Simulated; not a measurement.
Values are calculated unless marked as measured or tabulated.
Ne, configuration [Ne] (the NIST ground configuration).

Code: a radial shooting solver on a logarithmic mesh with Libxc functionals. Model: non-relativistic Kohn-Sham, PBE, spin-unpolarised, spherical densities, point nucleus.

Energy parts (hartree):
part                      energy
total                 -128.86643
kinetic                128.56265
electron-nucleus      -310.89766
Hartree                 65.84311
exchange-correlation   -12.37453

Orbitals (lengths in bohr, moments of r in powers of bohr):
| orbital | occ. | eigenvalue (hartree) | <1/r> | <r> | <r^2> |
|---|---|---|---|---|---|
| 1s | 2 | -30.48934 | 9.604 | 0.1582 | 0.03376 |
| 2s | 2 | -1.33318 | 1.633 | 0.8987 | 0.9866 |
| 2p | 6 | -0.49050 | 1.436 | 0.9816 | 1.299 |

The highest occupied level is 2p at -13.347 eV. The electron density at the nucleus is 622 e/bohr^3. Virial ratio -V/T = 2.00236. Summed over all electrons, <r^2> = 9.833 bohr^2, which gives a Langevin (diamagnetic) susceptibility term of -7.79 x 10^-6 cm^3/mol. For comparison, the ionisation energy in NIST's Atomic Spectra Database is 21.565 eV (measured). In exact Kohn-Sham theory the highest level is minus the ionisation energy, but local and semilocal functionals leave it too shallow, through self-interaction and a potential that decays too fast; potentials with the right tail come closer. The density falls to 0.001 e/bohr^3 at r = 2.98 bohr.

The calculation behind this needed 0.04 s on one thread of Arm Neoverse V2. The host was shared with other jobs, which can slow a run.
